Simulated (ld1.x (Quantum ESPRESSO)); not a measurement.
PBE ultrasoft dataset for zirconium (Zr), scalar-relativistic all-electron reference.

ld1.x (Quantum ESPRESSO) 7.5 input, shortened:

```
&input
   title='Zr', zed=40., rel=1, dft='PBE', iswitch=3,
   config='[Kr] 4d2 5s2 5p0'
 /
 &inputp
   pseudotype=3, tm=.true., lloc=-2, rcloc=3.70,
   nlcc=.true., new_core_ps=.true., rcore=1.90
 /
6
5S  1  0   2.00   0.00  2.35  2.65  0.0
5S  1  0   0.00   0.25  2.35  2.65  0.0
5P  2  1   0.00   0.00  4.00  4.70  0.0
5P  2  1   0.00   0.30  4.00  4.70  0.0
4D  3  2   2.00   0.00  2.40  2.65  0.0
4D  3  2   0.00   0.45  2.40  2.65  0.0
 &test
   configts(1)='4d2 5s2 5p0'
 /
```

All-electron outer shells of the reference configuration (PBE, scalar-relativistic, ld1.x):

```tsv
shell	level (eV)	outermost node (bohr)	outermost maximum (bohr)
4s	-54.50	0.55	1.08
4p	-32.46	0.56	1.17
5s	-4.44	1.47	3.15
4d	-3.60	0.58	1.59
5p	-1.47	1.70	4.15
```

(1) Is a potential produced?

Answers

(1) No. ld1.x (Quantum ESPRESSO) 7.5 stopped with "run_pseudo: Errors in PS-KS equation": the pseudo-atom solver did not find the valence states with the expected number of nodes, which is the usual sign of a ghost state. Before that it printed "Warning: n=1, l=0 expected 0 nodes, found 1".

The run behind this lasted 0.69 s of wall time on one thread (processor not recorded).
